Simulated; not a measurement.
Reaction (ligand exchange at a B–S bond): `CSB(F)Cl` + `CCO` → `CCOB(F)Cl` + CH₃SH

Computed with an electronic-structure code on PBE0-D4/def2-TZVP structures; ΔE is electronic, products minus reactants. CCSD(T)/CBS adds triple-zeta CCSD(T) − MP2 to the extrapolated MP2 energy (def2 sets, frozen cores). This one scheme is used for every species. DFT in def2-TZVPP. HSE06 is defined as in plane-wave codes. Each species was taken in one conformer, which may not be the lowest.

Question: Is it downhill or uphill in electronic energy at CCSD(T)/CBS, and by how much? (Best estimate.)

Answer: The calculation gave: Downhill: ΔE = -0.71 eV.

Question: What do these levels give: revPBE-D4, BLYP-D4, HSE06-D4, BHLYP-D4, ωB97M-V, BLYP, HSE06, RPA@PBE/def2-TZVPP, MP2/def2-SVP, MP2/def2-TZVPP, CCSD/def2-TZVPP, CCSD/CBS(def2)? (Estimate.)

Answer: The calculation gave: revPBE-D4 -0.57, BLYP-D4 -0.69, HSE06-D4 -0.64, BHLYP-D4 -0.80, ωB97M-V -0.73, BLYP -0.68, HSE06 -0.64, RPA@PBE/def2-TZVPP -0.73, MP2/def2-SVP -0.84, MP2/def2-TZVPP -0.70, CCSD/def2-TZVPP -0.77, CCSD/CBS(def2) -0.74 eV.

Largest T1 diagnostic among the species: 0.012.

From PBE to PBE0 (25 % exact exchange), in def2-TZVPP and without D4, ΔE moves by −0.06 eV. In def2-TZVPP, CCSD(T) changes the Hartree–Fock value by +0.16 eV (the triples alone add +0.03 eV) and MP2 changes it by +0.19 eV.

Wall-clock times of runs on species here (6 to 11 atoms): BLYP-D4/def2-TZVPP single point (4 runs), 0.3 to 3.2 s each; PBE0-D4/def2-TZVP vibrational analysis (4 runs), 7.5 s to 3.5 min each. They ran on 2 to 4 threads of AMD EPYC 7B13 or Intel Xeon 6975P-C (where recorded). Some hosts were shared, so the times are rough. The program was a development build.
